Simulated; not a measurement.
The numbers below are computed, except where a source is named.
Kinetic energies: the exact non-interacting value of the Kohn-Sham orbitals and orbital-free approximations, as 100 (|E| - |E exact|)/|E exact|, negative where the magnitude is too small. Species: Ca [Ar] 4s2; Ra2+ [Rn]; Bk4+ [Rn] 5f7. Level of theory: non-relativistic Kohn-Sham, exchange-only B88, spin-polarised, spherical densities, point nucleus (a radial shooting solver on a logarithmic mesh with Libxc functionals). Every spin shell is full or empty, so the densities are truly spherical. Functionals are evaluated on that one density, not self-consistently.

functional            Ca     Ra2+     Bk4+
exact (hartree)  676.753  23093.9  29097.2
Thomas-Fermi       -6.95    -4.46    -4.32
von Weizsacker    -43.36   -65.72   -66.82
TF + vW           +49.70   +29.82   +28.86
TF + vW/5          +4.38    +2.39    +2.31
LC94               +0.08    +0.04    +0.04
APBEK              +0.20    +0.06    +0.06
revAPBEK           +0.51    +0.19    +0.18
Perdew 92          -0.64    -0.64    -0.63
Thakkar            -0.21    -0.79    -0.82
Pearson            -1.41    -0.79    -0.77
LKT               +27.90   +15.36   +14.82
PG1               +22.40   +11.96   +11.53
DePristo-Kress     +0.01    -0.19    -0.19
Ernzerhof          -0.14    -0.45    -0.45

Time and hardware: 3 timed runs behind this took 0.22 to 0.45 s of wall time each, on one thread (processor not recorded).
